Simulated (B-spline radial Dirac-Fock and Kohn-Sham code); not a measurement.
**Binding energies of Ds⁹³⁺**

System: Ds⁹³⁺, [Ne] 3s2 3p5 (predicted ground configuration); nuclear rms radius 6.0522 fm (A = 282).

Input file task.json (cfg lists n, l and occupation; rrms is the nuclear radius in fm):

```json
{"items": [{
  "Z": 110,
  "q": 93,
  "cfg": [[1, 0, 2], [2, 0, 2], [2, 1, 6], [3, 0, 2], [3, 1, 5]],
  "A": 282,
  "rrms": 6.0522,
  "do": ["binding"]
}]}
```

Launch: `python xray_run.py task.json out`

These are calculated numbers from a radial finite-basis atomic code; the model is relaxed Dirac-Fock hole states (ΔSCF) with Breit and QED corrections and a finite nucleus. Electron correlation is not included. Energies are counted from the vacuum level. Subshells whose hole state is unreliable or did not converge are left out.

All terms are in eV, carry their sign (relaxation lowers the binding energy) and add up to the binding energy; ⟨r⟩ is the mean radius of the orbital in the initial state.

```tsv
subshell	−ε (Koopmans)	relaxation	Breit	QED	binding energy	⟨r⟩ (bohr)
K (1s)	192859.4	-50.33	-913.43	-495.94	191399.7	0.010
L1 (2s)	46409.9	-10.36	-123.85	-95.33	46180.4	0.041
L2 (2p1/2)	45443.5	-15.13	-205.07	-19.27	45204.0	0.032
M1 (3s)	18170.0	-1.24	-31.08	-24.13	18113.5	0.105
M2,3 (3p)	15985.5	-1.22	-30.56	-5.63	15948.1	0.116
```

For the deepest level, K (1s), the Breit terms make up -0.477 % of the binding energy, QED -0.259 % and orbital relaxation -0.026 %.

Going to the tabulated ground configuration of the next ion removes an electron from M2,3 (3p), computed at 15948.1 eV. NIST lists 15000 ± 400 eV as the ionisation energy of this species (theoretical), -948.13 eV from the computed value. Where a p, d or f shell is open in either ion the computed value averages over both j values and all terms, while the table refers to the lowest levels; that difference holds spin-orbit splitting (largest in heavy or highly charged ions), term energies where several electrons share open shells, and correlation, and it can reach 10 % or more.
